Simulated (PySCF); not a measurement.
Isomers of C6H12O, mass 100.089 u with the commonest isotopes. Computed with wB97X-D/def2-SVPD in PySCF (dipole) on a GFN2-xTB geometry, gas phase. One conformer each, none proved a minimum here; rigid rotors.

**Question.** Order these by rotational constant C, smallest first.
A. `[CH2:1]1[CH2:2][CH2:3][CH2:4][O:5][CH2:6][CH2:7]1` with C7–C1–C2–C3 -73°, C1–C2–C3–C4 54°, C2–C3–C4–O5 -73°, C3–C4–O5–C6 95° (oxepane)
B. `[CH3:1][CH2:2][C@@H:3]([CH3:4])[C:5]([CH3:6])=[O:7]` with C1–C2–C3–C4 173°, C2–C3–C5–C6 141°
C. `[CH3:1][O:2]/[CH:3]=[CH:4]\[CH:5]([CH3:6])[CH3:7]` with C1–O2–C3–C4 -173°, C3–C4–C5–C6 115°

**Answer.** C (1183 MHz), B (1673 MHz), A (1835 MHz).

**Question.** Order these by radius of gyration √(Σ m r²/M), smallest first.
A. `[CH2:1]1[CH2:2][CH2:3][CH2:4][O:5][CH2:6][CH2:7]1` with C7–C1–C2–C3 -73°, C1–C2–C3–C4 54°, C2–C3–C4–O5 -73°, C3–C4–O5–C6 95° (oxepane)
B. `[CH3:1][CH2:2][C@@H:3]([CH3:4])[C:5]([CH3:6])=[O:7]` with C1–C2–C3–C4 173°, C2–C3–C5–C6 141° (3-methyl-2-pentanone)
C. `[CH3:1][O:2]/[CH:3]=[CH:4]\[CH:5]([CH3:6])[CH3:7]` with C1–O2–C3–C4 -173°, C3–C4–C5–C6 115°

**Answer.** A (1.720 Å), B (1.879 Å), C (2.152 Å).

**Question.** Order these by rotational constant B, largest first.
A. `[CH3:1][O:2]/[CH:3]=[CH:4]\[CH:5]([CH3:6])[CH3:7]` with C1–O2–C3–C4 -173°, C3–C4–C5–C6 115°
B. `[CH2:1]1[CH2:2][CH2:3][CH2:4][O:5][CH2:6][CH2:7]1` with C7–C1–C2–C3 -73°, C1–C2–C3–C4 54°, C2–C3–C4–O5 -73°, C3–C4–O5–C6 95° (oxepane)
C. `[CH3:1][CH2:2][C@@H:3]([CH3:4])[C:5]([CH3:6])=[O:7]` with C1–C2–C3–C4 173°, C2–C3–C5–C6 141°

**Answer.** B (3026 MHz), C (2106 MHz), A (1239 MHz).

```tsv
SMILES	point group	Ia (u·Å²)	Ib (u·Å²)	Ic (u·Å²)	κ	μa (D)	μb (D)	μc (D)
CO/C=C\C(C)C	C1	92.09	407.73	427.15	-0.97	1.34	0.08	0.46
CC[C@@H](C)C(C)=O	C1	164.96	239.96	302.06	-0.38	0.22	1.09	2.64
C1CCCOCC1	C1	149.49	167.02	275.47	0.54	0.58	0.86	0.97
```

Time and hardware: 3 timed runs behind this (TDDFT wB97X-D/def2-SVPD; inputs of 19 atoms) took 51 to 60 s of wall time each, on one thread (processor not recorded).
